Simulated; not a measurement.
The numbers below are computed, except where a source is named.
Md55+, configuration [Kr] 4d10.

Code: a radial shooting solver on a logarithmic mesh with Libxc functionals. Model: scalar-relativistic Kohn-Sham, r2SCAN, spin-polarised, spherical densities, finite nucleus; meta-GGA in the generalised Kohn-Sham scheme; Fermi nuclear charge, rms radius 5.89 fm (estimated from 0.836 A^(1/3) + 0.57 fm).

Energy parts (Ry):
total: -66839.1558
kinetic: 83091.5802
electron-nucleus: -162570.6628
Hartree: 13521.4831
exchange-correlation: -881.5562

Orbitals (lengths in bohr, moments of r in powers of bohr; r(max) is where P^2 peaks; r(90%) holds 90 % of the orbital's charge):
| orbital | occ. | eigenvalue (Ry) | <r^2> | <r> | r(90%) | r(max) |
|---|---|---|---|---|---|---|
| 1s | 2 | -10967.41 | 0.0001988 | 0.01181 | 0.0221 | 0.006774 |
| 2s | 2 | -2300.082 | 0.002929 | 0.04949 | 0.0777 | 0.04153 |
| 2p | 6 | -1881.721 | 0.002774 | 0.04750 | 0.0779 | 0.03659 |
| 3s | 2 | -750.7396 | 0.01854 | 0.1272 | 0.187 | 0.1180 |
| 3p | 6 | -635.9454 | 0.02059 | 0.1332 | 0.199 | 0.1231 |
| 3d | 10 | -551.8330 | 0.01722 | 0.1216 | 0.187 | 0.1011 |
| 4s | 2 | -332.9671 | 0.07608 | 0.2599 | 0.369 | 0.2542 |
| 4p | 6 | -292.2126 | 0.08732 | 0.2776 | 0.397 | 0.2723 |
| 4d | 10 | -258.7656 | 0.08840 | 0.2780 | 0.405 | 0.2693 |

The highest occupied level is 4d at -3520.7 eV. The electron density at the nucleus is 1.494e+07 e/bohr^3 (large components only). For comparison, the ionisation energy in NIST's Atomic Spectra Database is 3513 eV (theoretical). In exact Kohn-Sham theory the highest level is minus the ionisation energy, but local and semilocal functionals leave it too shallow, through self-interaction and a potential that decays too fast; potentials with the right tail come closer. The density falls to 0.001 e/bohr^3 at r = 0.80 bohr. Summed over all electrons, <r^2> = 1.916 bohr^2, which gives a Langevin (diamagnetic) susceptibility term of -1.52 x 10^-6 cm^3/mol.

Beside tabulated values, note that scalar-relativistic runs lack spin-orbit coupling.

The calculation behind this took 0.22 s of wall time on one thread (processor not recorded).
